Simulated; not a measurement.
Start from `FC([SiH3])Cl` and change one atom or group to get `FC([SiH3])Br`.

PBE0-D4/def2-TZVP geometries, multiplicity 1.

Scalar relativity is left out up to krypton. Spin–orbit coupling is left out; it splits and shifts lone-pair levels of the heavy atoms by tenths of an eV.

```json
{"property": "LUMO energy (PBE/def2-TZVPP) / eV", "`FC([SiH3])Cl`": "-1.02"}
{"property": "size of the dipole moment (B3LYP/def2-TZVPP) / D", "`FC([SiH3])Cl`": "1.76"}
{"property": "size of the dipole moment (ωB97M-V/def2-TZVPP) / D", "`FC([SiH3])Cl`": "1.77"}
{"property": "LUMO energy (PBE0/def2-TZVPP) / eV", "`FC([SiH3])Cl`": "-0.07"}
{"property": "HOMO–LUMO gap (PBE/def2-TZVPP) / eV", "`FC([SiH3])Cl`": "5.93"}
{"property": "HOMO energy (PBE0/def2-TZVPP) / eV", "`FC([SiH3])Cl`": "-8.35"}
```

Question: Give the same properties after the change, and the shifts. (Estimate.)

Answer: The calculation gave: 
| property | `FC([SiH3])Br` | shift |
| --- | --- | --- |
| LUMO energy (PBE/def2-TZVPP) / eV | -1.58 | -0.56 |
| size of the dipole moment (B3LYP/def2-TZVPP) / D | 1.73 | -0.03 |
| size of the dipole moment (ωB97M-V/def2-TZVPP) / D | 1.74 | -0.03 |
| LUMO energy (PBE0/def2-TZVPP) / eV | -0.61 | -0.54 |
| HOMO–LUMO gap (PBE/def2-TZVPP) / eV | 5.16 | -0.77 |
| HOMO energy (PBE0/def2-TZVPP) / eV | -8.04 | 0.31 |

With PBE0 the HOMO rises by 0.31 eV and the LUMO falls by 0.54 eV, so the gap narrows by about 0.85 eV. PBE moves the HOMO by 0.20 eV and ωB97M-V by 0.33 eV. Dipoles are sizes alone; their direction can turn.

B3LYP here is the variant with VWN-RPA as its local correlation; programs differ in this.

Positive LUMOs are unbound, so they and the gaps depend on the basis.

Wall-clock times of runs on species here (8 atoms): PBE0-D4/def2-TZVPP single point (2 runs), 2.6 to 3.2 s each on 2 to 4 threads; B97M-V/def2-TZVPP single point, 8 s on 2 threads; wB97M-V/def2-TZVPP single point (2 runs), 9 to 11 s each on 2 to 4 threads; PBE0-D4/def2-TZVP relaxation (2 runs), 21 to 22 s each on 2 to 4 threads; PBE0-D4/def2-TZVP vibrational analysis, 90 s on 2 threads. They ran on AMD EPYC 7B13 or Arm Neoverse V1. The hosts were shared, and the program was a development build.
